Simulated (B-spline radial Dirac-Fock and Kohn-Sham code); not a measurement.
Method: Dirac-Fock energy differences between relaxed states, corrected for Breit and QED terms. Computed with a radial atomic solver. Free atoms and ions in their tabulated ground configurations, energies from the vacuum level.

Question: Order these levels by binding energy, lowest first.
A. I⁵⁺ 2p3/2
B. I⁺ 2s
C. Th⁷⁺ 3p1/2
D. Bh⁶⁺ 3p3/2
E. Hg²⁺ 3p3/2
F. Sg²⁺ 3d3/2

Answer: E (2880.5 eV), A (4630.0 eV), C (4928.9 eV), B (5213.9 eV), F (5661.4 eV), D (6609.8 eV).
